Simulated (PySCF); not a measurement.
Write Cartesian coordinates for `B[c-]12->[Rh+]345(<-[C-]#[O+])(<-[C-]#[O+])<-[cH]([cH]->3[cH]->41)[cH]->52` (Rh(C5H4BH2)(CO)2) as optimised with PBE0-D3(BJ)/def2-SVP. (Singlet state.)

```
atom  x, y, z in Å
Rh1   -0.001    0.322   -0.846
C2    -0.006   -0.800    1.089
B3    -0.019   -2.264    0.667
C4    -1.139    0.091    1.034
C5    -0.694    1.451    1.058
C6     0.718    1.439    1.055
C7     1.140    0.072    1.030
H8     1.025   -2.854    0.508
H9    -1.073   -2.837    0.510
H10   -2.180   -0.232    1.025
H11   -1.329    2.335    1.058
H12    1.366    2.314    1.051
H13    2.176   -0.268    1.017
C14    1.320    0.312   -2.153
O15    2.141    0.301   -2.949
C16   -1.325    0.315   -2.150
O17   -2.148    0.304   -2.943
```

Any rigid rotation of these coordinates is as good. Atoms count from 1 in this order. The C–Rh distances run from 1.858 Å (Rh1–C14) to 2.320 Å (Rh1–C5), a spread of 0.462 Å. Rh1 (rhodium bonded to 7 C) has angles from 35.4° to 164.5°. The C–C distances run from 1.411 Å (C5–C6) to 1.442 Å (C2–C4), a spread of 0.031 Å. B3 (boron bonded to C and 2 H) is planar (angles 120.3°, 119.9° and 119.9°, sum 360.0°, 0.01 Å off the plane of its three neighbours).

Bonds between heavy atoms (Å): Rh1–C2 2.237, Rh1–C4 2.210, Rh1–C5 2.320, Rh1–C6 2.319, Rh1–C7 2.211, Rh1–C14 1.858, Rh1–C16 1.858, C2–B3 1.524, C2–C4 1.442, C2–C7 1.441, C4–C5 1.431, C5–C6 1.411, C6–C7 1.431, C14–O15 1.143, C16–O17 1.143.

Computed, not measured: PBE0-D3(BJ)/def2-SVP geometry optimisation, gas phase, def2 core potentials past Kr in PySCF.

Point group: Cs (every atom within 0.08 Å of its image). No PBE0-D3(BJ)/def2-SVP frequencies stand behind this structure, so it isn't proved a minimum. Torsions: Rh1–C2–B3–H 91° and -90°, Rh1–C2–C4–Rh1 0°, Rh1–C2–C7–Rh1 0°, Rh1–C4–C5–Rh1 0°, Rh1–C5–C6–Rh1 0°.

The run took 4.3 min on one thread of an AMD EPYC 9R45, on a shared host, and the process peaked at 0.99 GiB of memory. That covers the optimisation of the geometry.
